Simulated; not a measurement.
`F[C]1=C([SiH3])[CH2][AlH]1` → Al• + 3 C• + F• + 6 H• + Si•  (atomization)

Program: an electronic-structure code. Geometries: PBE0-D4/def2-TZVP. ΔE: electronic, gas phase. CCSD(T)/CBS is the MP2 limit (def2-TZVPP, def2-QZVPP) plus CCSD(T) − MP2 in def2-TZVPP, frozen cores. This one scheme is used for every species, atoms too. Functionals use def2-TZVPP. B3LYP here is the variant with VWN-RPA as its local correlation; programs differ in this. Open shells (•) are unrestricted, without spin–orbit coupling. Spin–orbit coupling would lower the free atoms: a little for Al, C, F, Si.

```tsv
level	ΔE (kcal/mol)	difference from CCSD(T)/CBS
PBE-D4	1068.9	23.4
r2SCAN-D4	1052.5	7.0
PBE0-D4	1050.7	5.2
B3LYP-D4	1043.9	-1.6
ωB97X-V	1051.7	6.2
ωB97M-V	1050.3	4.8
PBE	1062.0	16.5
r2SCAN	1050.8	5.3
PBE0	1044.8	-0.7
CCSD(T)/def2-TZVPP	1018.3	-27.2
HF/def2-QZVPP	766.4	-279.1
MP2/def2-QZVPP	1055.2	9.7
SCS-MP2/def2-QZVPP	1048.5	3.0
HF/CBS(def2)	766.7	-278.8
MP2/CBS(def2)	1066.3	20.8
CCSD/CBS(def2)	1027.7	-17.8
CCSD(T)/CBS	1045.5	0
```

Largest T1 diagnostic among the species: 0.018.

In def2-TZVPP, CCSD(T) changes the Hartree–Fock value by +253.5 kcal/mol (the triples alone add +17.8 kcal/mol) and MP2 changes it by +274.3 kcal/mol; breaking electron pairs costs correlation energy, which Hartree–Fock lacks. From PBE to PBE0 (25 % exact exchange), in def2-TZVPP and without D4, ΔE moves by −17.2 kcal/mol: exact exchange takes away binding that semilocal exchange gives to molecules. The D4 term adds +11.2 kcal/mol with B3LYP and +5.9 kcal/mol with PBE0; it sums over pairs of atoms, weighted by their polarisabilities, and B3LYP, whose exchange is more repulsive, gets the larger term.

For atomizations the MP2-based limit and the directly extrapolated one differ by several kJ/mol either way, and by 10 to 25 for some Ge, Se and Sn compounds, so smaller differences from it don't rank the levels.

Wall times of runs on species here (12 atoms): PBE-D4/def2-TZVPP single point, 3.2 s; B3LYP-D4/def2-TZVPP single point, 6.5 s; r2SCAN-D4/def2-TZVPP single point, 6.5 s; wB97M-V/def2-TZVPP single point, 15 s; MP2/def2-QZVPP single point, 32 s; CCSD(T)/def2-TZVPP single point, 4.5 min. They ran on 4 threads of Arm Neoverse V2. The hosts were shared, and the program was a development build.
